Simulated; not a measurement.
Results of a calculation; reference values are marked as such.
Kinetic energies: the exact non-interacting value of the Kohn-Sham orbitals and orbital-free approximations, as 100 (|E| - |E exact|)/|E exact|, negative where the magnitude is too small. Species: Sr23+ [Ne] 3s2 3p3; Hs+ [Rn] 5f14 6d5 7s2; Yb [Xe] 4f14 6s2. Code: a radial shooting solver on a logarithmic mesh with Libxc functionals. Model: non-relativistic Kohn-Sham, exchange-only PBE, spin-polarised, spherical densities, point nucleus. Every spin shell is full or empty, so the densities are truly spherical. Functionals are evaluated on that one density, not self-consistently.

| functional | Sr23+ | Hs+ | Yb |
|---|---|---|---|
| exact (hartree) | 2794.72 | 37551.8 | 13391.2 |
| Thomas-Fermi | -6.70 | -4.18 | -4.89 |
| TF + vW/9 | -0.88 | -0.62 | -0.77 |
| TF + vW/5 | +3.77 | +2.22 | +2.52 |
| LC94 | -0.16 | +0.04 | -0.05 |
| revAPBEK | +0.21 | +0.17 | +0.13 |
| Perdew 92 | -0.87 | -0.62 | -0.76 |
| Thakkar | -0.55 | -0.85 | -0.81 |
| Pearson | -1.52 | -0.74 | -0.94 |
| LKT | +25.25 | +14.23 | +16.69 |
| PG1 | +20.19 | +11.06 | +13.02 |
| Ernzerhof | -0.37 | -0.44 | -0.55 |

Run times: 3 timed runs behind this needed 0.17 to 0.51 s of wall time each, on one thread (processor not recorded).
